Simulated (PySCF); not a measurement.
**Vertical excitation energies**

Species: C₃H₁₁NSSi₂.
SMILES: `[SiH3]N[SiH2]SC1CC1`

Method used: TDDFT B3LYP/def2-SVPD, vertical, gas phase, core orbitals frozen in the response in PySCF. The structure is a single GFN2-xTB conformer in the gas phase; no vibrational or solvent corrections. Torsions of this conformer, `[SiH3:1][NH:2][SiH2:3][S:4][CH:5]1[CH2:6][CH2:7]1`: Si1–N2–Si3–S4 -173°, N2–Si3–S4–C5 -174°, Si3–S4–C5–C6 -148°.

Task: What does the calculation give for the low-lying excited states?

Result: 

```
state  E (eV)  λ (nm)       f  main configurations (H = HOMO, L = LUMO)
   S1    5.02   246.9  0.0013                                 H→L (94%)
   S2    5.66   219.1  0.0010                               H-1→L (98%)
   S3    5.97   207.8   0.020                               H→L+1 (96%)
   S4    6.23   198.9  0.0021                               H→L+3 (83%)
   S5    6.31   196.4  0.0063                  H→L+2 (81%), H→L+4 (14%)
   S6    6.47   191.6   0.020                               H-2→L (86%)
   S7    6.56   188.9  0.0021                             H-1→L+1 (91%)
   S8    6.61   187.5   0.037                               H→L+5 (77%)
```

Triplets (Tamm–Dancoff): T1 4.79 eV, H→L (85%); T2 5.41 eV, H-1→L (96%); T3 5.78 eV, H→L+1 (70%), H→L+3 (8%).

The lowest singlet comes at 247 nm (485 kJ/mol) in the ultraviolet; it is very weak; its leading configuration is HOMO→LUMO (94%). The strongest level in the table is S8 at 6.61 eV (187 nm, f = 0.037). It is the last of those listed, so stronger ones may follow. Löwdin shares by element: HOMO sulfur 67%, carbon 16% or more, silicon 8% or more; LUMO silicon 33%, sulfur 20%, nitrogen 8% (atoms not listed hold the other 38%). Of the 8 states listed, 3 reach f = 0.01 and none stays under 0.0005. The listed states span 1.59 eV, and the widest gap between neighbours is 0.64 eV (S1 to S2). Orbital energies (eV): HOMO-3 -8.71, HOMO-2 -7.81, HOMO-1 -7.25, HOMO -6.53, LUMO -0.54, LUMO+1 0.34, LUMO+2 0.54. No computed singlet lies in the visible range (380 to 750 nm); the lowest, at 247 nm, stands 1.76 eV above its violet end (3.26 eV). Only the lowest 8 singlets were computed, as vertical energies without vibronic structure.

Time and hardware: the TDDFT B3LYP/def2-SVPD run behind this (18 atoms in its input) took 69 s on one thread of Arm Neoverse V1, with a peak memory of 0.93 GiB. The host was shared, so the time is rough.
